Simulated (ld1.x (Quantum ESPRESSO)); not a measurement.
Building the TM potential for Ra (BP86, fully relativistic).

radium, norm-conserving Troullier–Martins (Kleinman–Bylander form), made with ld1.x (Quantum ESPRESSO) 7.5 (BP86, fully relativistic). Core [Xe] 4f14 5d10, reference 6s2 6p6 6d0 7s2 7p0. Waves: 6s (bound): rc 2.16 bohr; 6p (bound): rc 3.30 bohr; 5f channel at 0.35 Ry: rc 4.55 bohr; 6d (bound, empty): rc 4.20 bohr. Local part: the d channel. Core correction: a·sin(br)/r model core inside 1.55 bohr.

Open shells are filled in proportion to 2j + 1 (rel_dist='average').

Occupied shells without a wave of their own: 7s. They enter only through the test configuration that unscreens the potential, and ld1.x also counts them in the model core charge.

* Cutoffs needed: 30 Ry and 50 Ry (the cutoffs (Ry, on a coarse ladder) from which the occupation-weighted sum of valence levels, in a spherical-Bessel basis at the reference potential, stays within 10 and 1 mRy of its value at 400 Ry)
* Ghost test: no extra level below or beside the all-electron valence levels (s, p1/2, p3/2, f5/2, f7/2, d3/2, d5/2 tested) (spherical-Bessel basis up to 400 Ry, 20 bohr box)
* Largest excitation error: -2574 meV (all-electron minus pseudo) for 6s2 6p6 6d0 7s0 7p0, out of 7 test configurations

The potential misses its own reference levels by up to 0.5 eV. ld1.x takes every shell without a wave as core, so the model core holds the 7s electrons as well and exchange and correlation see them twice. This cancels in the reference configuration, but the file is broken for other ones, and its errors say nothing about a proper core correction.

The calculation behind this took 3.1 s (wall time) on one thread (processor not recorded).
